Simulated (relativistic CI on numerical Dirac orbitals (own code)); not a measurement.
Energy levels of Ts91+

Method of calculation: Dirac-Coulomb-Breit CI, KLI orbitals optimised for each configuration, model QED, unscaled Slater integrals (own radial code, finite nucleus).

CI space (outside the closed core [Ne]): 3s2.3p6.3d8, 3s2.3p5.3d9, 3s2.3p4.3d10, 3s.3p6.3d9, 3s2.3p6.3d7.4s, 3p6.3d10, 3s.3p5.3d10, 3s2.3p6.3d7.4p, 3s2.3p6.3d7.4d, 3s2.3p4.3d9.4s, 3s2.3p5.3d8.4s, 3s2.3p6.3d6.4s2, 3s2.3p6.3d7.4f, 3s2.3p4.3d9.4p, 3s2.3p6.3d6.4s.4p, 3s2.3p5.3d8.4p, 3s2.3p4.3d9.4d, 3s2.3p6.3d6.4s.4d, 3s2.3p6.3d7.5s, 3s2.3p6.3d6.4p2, 3s2.3p5.3d7.4s2, 3s2.3p5.3d8.4d, 3s.3p5.3d9.4s, 3s2.3p6.3d7.5p, 3s2.3p6.3d6.4p.4d, 3s2.3p5.3d8.4f, 3s2.3p5.3d7.4s.4p, 3s2.3p6.3d7.5d, 3s2.3p6.3d7.5f, 3s.3p6.3d8.4s, 3s.3p5.3d9.4p, 3s2.3p6.3d7.5g, 3s2.3p5.3d7.4p2, 3s2.3p4.3d8.4s2, 3s2.3p6.3d7.6s, 3s.3p6.3d7.4s2. Levels of other configurations are missing.

The lowest level is 3s2.3p6.3d8 3F_4, with 82 % of that term; Hund's rules for 3s2.3p6.3d8 give 3F with J = 4, in agreement.

```tsv
No.	Configuration	Term	J	E (Ry)	%	Landé g	Lifetime (s)
1	3s2.3p6.3d8	3F	4	0.000	82	1.172	
2	3s2.3p6.3d8	1D	2	1.320	48	1.164	4.69e+00
3	3s2.3p6.3d8	1S	0	4.305	58		1.93e-02
4	3s2.3p6.3d8	3F	3	43.023	100	1.050	4.29e-10
5	3s2.3p6.3d8	3P	2	44.348	51	1.131	7.56e-10
6	3s2.3p6.3d8	1G	4	44.731	82	1.012	1.75e-09
7	3s2.3p6.3d8	3P	1	45.235	100	1.471	5.77e-10
8	3s2.3p6.3d8	3F	2	87.003	66	0.771	2.94e-10
9	3s2.3p6.3d8	3P	0	90.427	58		2.74e-10
10	3s2.3p5.3d9	3F°	4	93.068	100	1.217	2.47e-13
11	3s2.3p5.3d9	1D°	2	94.467	48	1.172	1.08e-13
12	3s2.3p5.3d9	3D°	3	96.574	73	1.213	5.57e-14
13	3s2.3p5.3d9	1P°	1	98.148	59	1.081	7.62e-14
14	3s2.3p5.3d9	3D°	2	138.041	54	1.037	8.16e-14
15	3s2.3p5.3d9	3F°	3	139.193	54	1.025	8.16e-14
16	3s2.3p5.3d9	3P°	1	139.276	52	1.019	8.02e-14
17	3s2.3p5.3d9	3P°	0	139.283	100		8.52e-14
18	3s2.3p4.3d10	3P	2	190.462	67	1.299	3.97e-14
19	3s2.3p4.3d10	1S	0	193.303	66		3.80e-14
20	3d7(4F).4s	5F	5	318.886	51	1.255	1.37e-11
21	3d7(4F).4s	3F	4	319.454	41	1.093	2.97e-12
22	3d7(2P).4s	3P	2	320.991	50	1.376	5.76e-12
23	3d7(2P).4s	1P	1	321.218	32	0.971	3.60e-12
24	3d7(2D).4s	3D	3	322.078	54	1.309	6.88e-12
25	3d7(2D).4s	1D	2	322.419	32	1.039	3.29e-12
26	3d7(2G).4p	3F°	4	333.967	34	1.228	7.89e-12
27	3d7(4F).4p	3G°	5	334.126	36	1.121	9.34e-12
28	3d7(2P).4p	3P°	1	335.972	30	1.307	6.73e-12
29	3d7(2P).4p	3D°	2	336.036	29	1.040	9.87e-12
30	3d7(2D).4p	3P°	2	337.081	29	1.264	6.19e-12
31	3d7(2D).4p	3F°	3	337.177	27	1.085	8.97e-12
32	3s2.3p5.3d9	3P°	2	359.867	48	1.262	2.55e-15
33	3s2.3p5.3d9	3F°	3	360.561	43	1.074	2.46e-15
34	3d7(4F).4s	5F	4	362.290	71	1.242	8.97e-12
35	3d7(4F).4s	3F	3	362.670	45	1.038	3.68e-12
36	3d7(4F).4s	5F	5	362.869	42	1.183	7.93e-12
37	3d7(4F).4s	3F	4	363.292	41	1.009	3.23e-12
38	3d7(2H).4s	3H	6	363.844	100	1.134	6.31e-12
39	3d7(4P).4s	5P	2	363.918	34	1.278	5.18e-12
40	3d7(4P).4s	5P	1	363.928	28	1.198	7.84e-12
41	3d7(4P).4s	5P	3	364.052	51	1.427	8.91e-12
42	3d7(2H).4s	1H	5	364.214	60	0.981	3.53e-12
43	3d7(4P).4s	3P	1	364.342	49	1.380	3.42e-12
44	3d7(2P).4s	3P	0	364.543	100		2.79e-12
45	3d7(4P).4s	3P	2	364.601	42	1.217	2.61e-12
46	3d7(2F).4s	3F	4	365.277	66	1.148	5.03e-12
47	3d7(2F).4s	3F	3	365.428	50	0.964	4.91e-12
48	3d7(2F).4s	1F	3	365.846	43	1.137	3.74e-12
49	3d7(2F).4s	3F	2	365.941	57	0.866	3.80e-12
50	3d7(2D).4s	3D	1	368.498	88	0.509	5.96e-12
51	3d7(2D).4s	3D	2	368.620	53	1.092	3.58e-12
52	3d7(4F).4p	5G°	4	377.366	34	1.068	1.78e-13
53	3d7(4F).4p	5F°	3	377.432	29	1.196	2.70e-14
54	3d7(2H).4p	3I°	5	377.939	28	1.048	1.63e-13
55	3d7(4F).4p	3F°	4	378.245	24	1.135	1.09e-14
56	3d7(2H).4p	3I°	6	378.832	39	1.022	1.04e-11
57	3d7(2D).4p	3F°	2	378.855	29	0.992	9.21e-14
58	3d7(2P).4p	3D°	1	378.874	38	0.965	6.95e-14
59	3s2.3p6.3d7.4p	3D°	2	378.995	20	1.387	1.08e-13
60	3d7(2P).4p	3P°	0	379.053	43		1.00e-11
61	3d7(2H).4p	3G°	5	379.289	60	1.096	8.82e-15
62	3d7(4P).4p	3D°	3	379.539	31	1.216	1.15e-14
63	3d7(2P).4p	3D°	1	379.646	34	1.282	9.27e-15
64	3d7(2F).4p	3G°	4	380.255	31	0.996	4.99e-14
65	3d7(2F).4p	3F°	3	380.397	33	1.013	3.64e-14
66	3d7(2F).4p	1F°	3	380.947	29	1.031	1.15e-14
67	3d7(2F).4p	3F°	2	381.067	25	1.085	1.09e-14
68	3d7(2D).4p	3F°	2	383.376	66	0.766	1.23e-13
69	3d7(2D).4p	3D°	1	383.955	46	0.843	8.78e-15
70	3s.3p6.3d9	3D	3	393.937	100	1.297	2.23e-15
```

Energies count from the lowest computed level; ° marks odd parity; lifetimes are radiative, by E1, M1, E2, M2 decay to levels of this space only. Percentages are summed over parent terms; the parents shown are those of the largest component, closed shells are left out there.

The mean weight of the leading LS term, summed over parents, in these 70 levels is 52 %, and that of the leading jj configuration (from the same eigenvectors) 100 %, so jj coupling describes them better and the LS labels are nominal.

At this charge energies of transitions that change n are usually good to better than 1 %, and those within a shell (Δn = 0) to a few per cent.

LS names give the leading component of a level, which can be under half, so a name can repeat, a term be missing and a line seem to break the LS rules.

The run behind this took 18 s of wall time on one thread (processor not recorded).
